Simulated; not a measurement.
Results of a calculation; reference values are marked as such.
All-electron atom: N+ in [He] 2s2 2p2 (the NIST ground configuration).

Code: a radial shooting solver on a logarithmic mesh with Libxc functionals. Model: non-relativistic Kohn-Sham, HCTH/407, spin-polarised, spherical densities, point nucleus; open shells are filled with parallel spins first.

Energy parts (hartree):
| part | energy |
|---|---|
| total | -54.03577 |
| kinetic | 53.81477 |
| electron-nucleus | -123.90356 |
| Hartree | 22.37431 |
| exchange-correlation | -6.32129 |

Orbitals (lengths in bohr, moments of r in powers of bohr; <r^-3> diverges for s and p1/2; r(90%) holds 90 % of the orbital's charge):
| orbital | occ. | eigenvalue (hartree) | <r^-3> | <r^4> | <r^2> | r(90%) |
|---|---|---|---|---|---|---|
| 1s up | 1 | -14.75042 | - | 0.01353 | 0.07164 | 0.412 |
| 1s down | 1 | -14.71544 | - | 0.01315 | 0.07078 | 0.410 |
| 2s up | 1 | -1.26451 | - | 5.829 | 1.779 | 1.92 |
| 2s down | 1 | -1.10092 | - | 7.712 | 2.006 | 2.06 |
| 2p up | 2 | -0.82668 | 3.993 | 8.093 | 1.918 | 2.06 |
| 2p down | 0 | -0.66689 | 3.381 | 13.29 | 2.437 | 2.38 |

The highest occupied level is 2p up at -22.495 eV. The spin density at the nucleus is 0.1649 e/bohr^3 (1s -0.5425, 2s 0.7074), a Fermi contact field of 8.65 T. Summed over all electrons, <r^2> = 7.763 bohr^2, which gives a Langevin (diamagnetic) susceptibility term of -6.15 x 10^-6 cm^3/mol. For comparison, the ionisation energy in NIST's Atomic Spectra Database is 29.601 eV (semi-empirical). In exact Kohn-Sham theory the highest level is minus the ionisation energy, but local and semilocal functionals leave it too shallow, through self-interaction and a potential that decays too fast; potentials with the right tail come closer. The density falls to 0.001 e/bohr^3 at r = 2.99 bohr. Virial ratio -V/T = 2.00411. Spin moment in Bohr magnetons: 2.

Run on one thread of a shared host, so times are rough (Arm Neoverse N1): 0.12 s of CPU time, 0.12 s wall, 15 iterations on 2476 mesh points.
